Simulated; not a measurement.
Neutral arsenic, 33 electrons, occupied as [Ar] 3d10 4s2 4p3 (the NIST ground configuration).

All-electron calculation, Dirac Kohn-Sham, LDA (Slater exchange, Perdew-Wang correlation), spin-unpolarised, spherical densities, finite nucleus; open shells fill j = l - 1/2 first; Fermi nuclear charge, rms radius 4.0968 fm. Program: a radial shooting solver on a logarithmic mesh with Libxc functionals.

Energy parts (hartree):
| part | energy |
|---|---|
| total | -2257.87009 |
| kinetic | 2307.94001 |
| electron-nucleus | -5453.52192 |
| Hartree | 968.30535 |
| exchange-correlation | -80.59352 |

Orbitals (lengths in bohr, moments of r in powers of bohr; <r^-3> diverges for s and p1/2):
orbital  occ.  eigenvalue (hartree)  <r^-3>   <1/r>     <r^2>  small-component weight
1s1/2       2             -429.7747       -   33.42  0.002793                1.42e-02
2s1/2       2             -54.51945       -   7.403   0.04858                2.77e-03
2p1/2       2             -48.76055       -   7.375   0.03753                2.77e-03
2p3/2       4             -47.41965    1063   7.161   0.03900                2.71e-03
3s1/2       2              -6.95650       -   2.392    0.4144                6.48e-04
3p1/2       2              -5.02131       -   2.271    0.4389                5.98e-04
3p3/2       4              -4.83625   147.8   2.219    0.4544                5.82e-04
3d3/2       4              -1.51365   17.31   1.916    0.5790                4.56e-04
3d5/2       6              -1.48681   16.79   1.902    0.5874                4.51e-04
4s1/2       2              -0.53705       -  0.6852     4.315                8.15e-05
4p1/2       2              -0.20102       -  0.5255     7.515                4.89e-05
4p3/2       1              -0.19070   8.245  0.5133     7.855                4.69e-05
5s1/2       0              -0.01674       -  0.1735     67.28                6.27e-06

The highest occupied level is 4p3/2 at -5.189 eV. Summed over all electrons, <r^2> = 41.21 bohr^2, which gives a Langevin (diamagnetic) susceptibility term of -32.6 x 10^-6 cm^3/mol. For comparison, the ionisation energy in NIST's Atomic Spectra Database is 9.789 eV (measured). In exact Kohn-Sham theory the highest level is minus the ionisation energy, but local and semilocal functionals leave it too shallow, through self-interaction and a potential that decays too fast; potentials with the right tail come closer.

Beside tabulated values, note that spin-unpolarised runs miss the spin-polarisation part of the exchange energy of open shells.

Time and hardware: the run behind this took 0.14 s of wall time on one thread (processor not recorded).
